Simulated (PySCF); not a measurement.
Species: C6H6O2.
Atom-mapped SMILES: `[CH3:1][C:2](=[O:3])[c:4]1[cH:5][cH:6][o:7][cH:8]1` (hydrogens: H9, H10, H11 on C1; H12 on C5; H13 on C6; H14 on C8)

The same species was optimised twice, with GFN2-xTB and with PBE0-D3(BJ)/def2-SVP (PySCF), and the same property calculations (PySCF, gas phase) were run on both structures.

```
     coordinate  GFN2-xTB  PBE0-D3(BJ)/def2-SVP  change
      C2–C4 (Å)     1.468                 1.479  +0.011
      C4–C5 (Å)     1.427                 1.438  +0.011
      C6–O7 (Å)     1.347                 1.354  +0.007
      O7–C8 (Å)     1.331                 1.337  +0.006
      C5–C6 (Å)     1.357                 1.360  +0.003
      C4–C8 (Å)     1.374                 1.371  -0.003
      C2=O3 (Å)     1.210                 1.212  +0.002
      C1–C2 (Å)     1.508                 1.507  -0.001
   C1–C2–C4 (°)     115.3                 116.9    +1.6
   C2–C4–C8 (°)     125.4                 124.3    -1.1
   O3–C2–C4 (°)     121.9                 121.0    -0.9
   C2–C4–C5 (°)     129.5                 130.2    +0.7
   C1–C2–O3 (°)     122.8                 122.1    -0.7
   C6–O7–C8 (°)     107.3                 107.8    +0.5
   C5–C6–O7 (°)     110.8                 110.3    -0.5
   C4–C8–O7 (°)     110.9                 110.6    -0.3
C1–C2–C4–C5 (°)         0                     1      +1
```

Rotational constants: A = 4959, B = 1562, C = 1197 MHz (GFN2-xTB) against A = 4947, B = 1544, C = 1186 MHz (PBE0-D3(BJ)/def2-SVP). Point groups within 0.08 Å: Cs and Cs.

On the GFN2-xTB structure: HOMO (eV) -7.12 [PBE0/pcSseg-1]; LUMO (eV) -1.22 [PBE0/pcSseg-1]; dipole (D) 3.19 [PBE0/pcSseg-1]; GIAO shielding of C1 (ppm) 155.9 [PBE0/pcSseg-1]; GIAO shielding of C2 (ppm) -8.6 [PBE0/pcSseg-1]; GIAO shielding of O3 (ppm) -300.0 [PBE0/pcSseg-1]; GIAO shielding of C4 (ppm) 53.8 [PBE0/pcSseg-1]; GIAO shielding of C5 (ppm) 69.7 [PBE0/pcSseg-1]; GIAO shielding of C6 (ppm) 39.4 [PBE0/pcSseg-1]; GIAO shielding of O7 (ppm) 30.5 [PBE0/pcSseg-1]; GIAO shielding of C8 (ppm) 33.8 [PBE0/pcSseg-1].

**Question.** What do these properties become on the PBE0-D3(BJ)/def2-SVP structure?

**Answer.** 
| property | level | on GFN2-xTB | on PBE0-D3(BJ)/def2-SVP | change |
| --- | --- | --- | --- | --- |
| HOMO (eV) | PBE0/pcSseg-1 | -7.12 | -7.13 | -0.01 |
| LUMO (eV) | PBE0/pcSseg-1 | -1.22 | -1.22 | 0.00 |
| dipole (D) | PBE0/pcSseg-1 | 3.19 | 3.17 | -0.02 |
| energy, GFN2-xTB geometry as zero (kcal/mol) | PBE0/pcSseg-1 | 0.0 | -0.5 | -0.5 |
| GIAO shielding of C1 (ppm) | PBE0/pcSseg-1 | 155.9 | 154.4 | -1.5 |
| GIAO shielding of C2 (ppm) | PBE0/pcSseg-1 | -8.6 | -9.3 | -0.7 |
| GIAO shielding of O3 (ppm) | PBE0/pcSseg-1 | -300.0 | -304.1 | -4.1 |
| GIAO shielding of C4 (ppm) | PBE0/pcSseg-1 | 53.8 | 53.3 | -0.5 |
| GIAO shielding of C5 (ppm) | PBE0/pcSseg-1 | 69.7 | 69.4 | -0.3 |
| GIAO shielding of C6 (ppm) | PBE0/pcSseg-1 | 39.4 | 37.6 | -1.8 |
| GIAO shielding of O7 (ppm) | PBE0/pcSseg-1 | 30.5 | 25.1 | -5.4 |
| GIAO shielding of C8 (ppm) | PBE0/pcSseg-1 | 33.8 | 32.4 | -1.4 |

The heavy atoms differ by 0.024 Å rms after alignment. Among bonds between heavy atoms C2–C4 and C4–C5 change most and about equally (+0.011 Å). Changes are differences of the printed values. Neither structure is proved a minimum here.

The values belong to the conformer `[CH3:1][C:2](=[O:3])[c:4]1[cH:5][cH:6][o:7][cH:8]1`: C1–C2–C4–C5 1°.

Wall-clock times with 14 atoms in the input: PBE0/pcSseg-1 NMR shielding (2 runs), 20 to 22 s each; PBE0-D3(BJ)/def2-SVP geometry optimisation, 56 s. They ran on one thread (processor not recorded). The times give a sense of scale, and aren't a controlled comparison.
